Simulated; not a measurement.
Consider the formal exchange of groups at the Si–S bond: `C[SiH2]SP` + `FCCl` → `C[SiH2]C(F)Cl` + `PS`.

Gas-phase electronic energies from the program, PBE0-D4/def2-TZVP geometries. CCSD(T)/CBS is the MP2 limit (def2-TZVPP, def2-QZVPP) plus CCSD(T) − MP2 in def2-TZVPP, frozen cores. This one scheme is used for every species. One conformer a species, not always the lowest.

```
        level  ΔE (kcal/mol)
HF/def2-TZVPP           19.5
MP2/CBS(def2)           20.4
```

(1) What does CCSD(T)/CBS give? (Estimate.)

Largest T1 diagnostic among the species: 0.012.

Results:

(1) Computed: +18.9 kcal/mol. The listed levels differ from it by 0.6, 1.5 kcal/mol.

From PBE to PBE0 (25 % exact exchange), in def2-TZVPP and without D4, ΔE moves by +1.0 kcal/mol.

CCSD(T)/CBS has its own doubt, a few kJ/mol and more with outer-core shells, so smaller differences from it don't rank the levels.

Wall times of runs on species here: CCSD(T)/def2-TZVPP single point (4 runs), 2.4 s to 2.3 min each. They ran on 2 to 4 threads of Arm Neoverse V1 or Arm Neoverse V2. Shared hosts; development build.
